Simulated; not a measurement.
A nucleus of charge 90.4 with 89 electrons, 89 electrons, occupied as [Rn] 5f2 6d1.

All-electron calculation, Dirac Kohn-Sham, PBE, spin-unpolarised, spherical densities, point nucleus; open shells are shared between the two j in proportion to 2j + 1. Program: a radial shooting solver on a logarithmic mesh with Libxc functionals.

Energy parts (hartree):
part                       energy
total                 -26840.4549
kinetic                32632.2531
electron-nucleus      -69037.5133
Hartree                10028.2407
exchange-correlation    -463.4354

Orbitals (lengths in bohr, moments of r in powers of bohr; r(max) is where P^2 peaks; r(90%) holds 90 % of the orbital's charge):
orbital	occ.	eigenvalue (hartree)	<r>	<1/r>	r(90%)	r(max)	small-component weight
1s1/2	2	-4079.318	0.01399	119.3	0.0259	0.008369	1.23e-01
2s1/2	2	-756.8897	0.05802	30.02	0.0917	0.04982	2.88e-02
2p1/2	2	-729.2451	0.04711	29.90	0.0796	0.03573	2.89e-02
2p3/2	4	-600.2211	0.05712	22.33	0.0929	0.04446	2.46e-02
3s1/2	2	-189.9833	0.1510	10.93	0.223	0.1405	9.84e-03
3p1/2	2	-177.4675	0.1420	10.82	0.215	0.1303	9.79e-03
3p3/2	4	-147.8781	0.1601	8.826	0.240	0.1476	8.53e-03
3d3/2	4	-128.0101	0.1382	8.729	0.215	0.1137	8.42e-03
3d5/2	6	-121.9553	0.1436	8.319	0.222	0.1184	8.10e-03
4s1/2	2	-47.94409	0.3291	4.679	0.472	0.3132	3.54e-03
4p1/2	2	-42.34397	0.3279	4.564	0.475	0.3095	3.44e-03
4p3/2	4	-34.70128	0.3640	3.877	0.526	0.3434	2.95e-03
4d3/2	4	-25.76702	0.3617	3.694	0.536	0.3316	2.74e-03
4d5/2	6	-24.35581	0.3727	3.550	0.552	0.3414	2.63e-03
4f5/2	6	-12.63261	0.3644	3.275	0.567	0.2920	2.28e-03
4f7/2	8	-12.27129	0.3699	3.221	0.575	0.2964	2.23e-03
5s1/2	2	-10.62958	0.6921	2.057	0.978	0.6554	1.11e-03
5p1/2	2	-8.49415	0.7224	1.943	1.03	0.6762	1.02e-03
5p3/2	4	-6.73642	0.8020	1.691	1.14	0.7481	8.54e-04
5d3/2	4	-3.62539	0.9079	1.463	1.32	0.8148	6.65e-04
5d5/2	6	-3.36811	0.9369	1.410	1.37	0.8389	6.29e-04
6s1/2	2	-1.84734	1.548	0.8570	2.20	1.413	2.61e-04
6p1/2	2	-1.25074	1.743	0.7523	2.51	1.553	2.04e-04
6p3/2	4	-0.97515	1.981	0.6488	2.86	1.752	1.58e-04
6d3/2	0.4	-0.34331	3.026	0.4201	4.61	2.437	6.53e-05
6d5/2	0.6	-0.32499	3.158	0.4013	4.81	2.542	5.97e-05
5f5/2	0.857143	-0.29958	1.717	0.8039	2.90	1.152	2.27e-04
5f7/2	1.14286	-0.27817	1.787	0.7764	3.04	1.178	2.13e-04

The highest occupied level is 5f7/2 at -7.569 eV. Summed over all electrons, <r^2> = 69.23 bohr^2, which gives a Langevin (diamagnetic) susceptibility term of -54.8 x 10^-6 cm^3/mol.

Time and hardware: the calculation behind this took 0.2 s on one thread (processor not recorded).
